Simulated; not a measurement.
Exchange energies: the exact (Fock) value of the Kohn-Sham orbitals and density-functional approximations, as 100 (|E| - |E exact|)/|E exact|, negative where the magnitude is too small. Species: Eu2+ [Xe] 4f7; Mn2+ [Ar] 3d5; Cn [Rn] 5f14 6d10 7s2; Tc2+ [Kr] 4d5; Lr+ [Rn] 5f14 7s2. Method: non-relativistic Kohn-Sham, exchange-only LDA, spin-polarised, spherical densities, point nucleus; computed with a radial shooting solver on a logarithmic mesh with Libxc functionals. Every spin shell is full or empty, so the densities are truly spherical. Functionals are evaluated on that one density, not self-consistently.

| functional | Eu2+ | Mn2+ | Cn | Tc2+ | Lr+ |
|---|---|---|---|---|---|
| exact (hartree) | -229.934 | -50.5170 | -595.045 | -123.900 | -519.408 |
| LDA | -4.20 | -6.52 | -3.28 | -5.18 | -3.35 |
| B88 | +0.19 | +0.15 | +0.03 | +0.03 | +0.09 |
| revPBE | -0.13 | -0.08 | -0.29 | -0.28 | -0.22 |
| RPBE | -0.09 | +0.02 | -0.26 | -0.22 | -0.20 |
| PW91 | +0.16 | +0.07 | +0.01 | -0.01 | +0.07 |
| OPTX | +1.69 | +0.58 | +2.25 | +1.06 | +2.23 |
| revTPSS | -0.79 | -0.55 | -0.89 | -0.89 | -0.85 |
| Tao-Mo | -0.70 | -0.34 | -0.84 | -0.77 | -0.79 |
| MVS | +0.15 | 0.00 | 0.00 | +0.05 | +0.04 |

Time and hardware: 5 timed runs behind this took 0.22 to 0.52 s of wall time each (median 0.36 s), on one thread (processor not recorded).
